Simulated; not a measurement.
All-electron atom: Lr9+ in [Rn] 5f8.

All-electron calculation, non-relativistic Kohn-Sham, PBE, spin-polarised, spherical densities, point nucleus; open shells are filled with parallel spins first (spin-orbit coupling, left out, can overturn this in heavy ions); relativity is left out, which matters for an element this heavy. Program: a radial shooting solver on a logarithmic mesh with Libxc functionals.

Energy parts (eV):
part                       energy
total                  -912618.72
kinetic                 912464.14
electron-nucleus      -2150744.92
Hartree                 339760.12
exchange-correlation    -14098.06

Orbitals (lengths in bohr, moments of r in powers of bohr; <r^-3> diverges for s and p1/2; r(90%) holds 90 % of the orbital's charge):
orbital,occ.,eigenvalue (eV),r(90%),<r^-3>,<1/r>
1s down,1,-127174.0,0.0261,-,102.4
1s up,1,-127174.0,0.0261,-,102.4
2s up,1,-22699.97,0.0935,-,24.41
2s down,1,-22699.81,0.0935,-,24.41
2p up,3,-22050.95,0.0829,40040,24.46
2p down,3,-22050.86,0.0829,40040,24.46
3s up,1,-6055.112,0.219,-,9.711
3s down,1,-6053.343,0.219,-,9.711
3p up,3,-5729.649,0.212,9289,9.683
3p down,3,-5728.015,0.212,9291,9.684
3d up,5,-5121.343,0.189,1712,9.647
3d down,5,-5120.124,0.189,1712,9.648
4s up,1,-1734.482,0.448,-,4.502
4s down,1,-1733.808,0.447,-,4.503
4p up,3,-1578.150,0.449,2539,4.433
4p down,3,-1577.435,0.449,2540,4.434
4d up,5,-1285.108,0.448,436.8,4.300
4d down,5,-1284.263,0.448,436.8,4.300
4f up,7,-874.7567,0.435,119.8,4.104
4f down,7,-873.4239,0.434,119.8,4.104
5s up,1,-507.2046,0.878,-,2.184
5s down,1,-502.1556,0.877,-,2.188
5p up,3,-441.5352,0.909,682.1,2.102
5p down,3,-436.4126,0.909,685.1,2.105
5d up,5,-323.4902,0.989,103.6,1.926
5d down,5,-318.2838,0.990,103.9,1.928
5f up,7,-176.7445,1.21,20.53,1.590
6s up,1,-174.6830,1.75,-,1.042
6s down,1,-172.3564,1.76,-,1.029
5f down,1,-171.7630,1.22,20.40,1.584
6p up,3,-151.6698,1.87,158.8,0.9729
6p down,3,-149.7368,1.89,153.4,0.9605
6d up,0,-113.3877,2.18,20.77,0.8329
6d down,0,-112.1565,2.20,20.05,0.8221
7s up,0,-85.5524,3.15,-,0.5664
7s down,0,-84.9422,3.17,-,0.5629

The highest occupied level is 6p down at -149.74 eV. Virial ratio -V/T = 2.00017. The electron density at the nucleus is 7.918e+05 e/bohr^3. For comparison, the ionisation energy in NIST's Atomic Spectra Database is 165 eV (theoretical). In exact Kohn-Sham theory the highest level is minus the ionisation energy, but local and semilocal functionals leave it too shallow, through self-interaction and a potential that decays too fast; potentials with the right tail come closer. The density falls to 0.001 e/bohr^3 at r = 2.73 bohr. Spin moment in Bohr magnetons: 6.

Timing: the run behind this took 0.28 s (wall time) on one thread (processor not recorded).
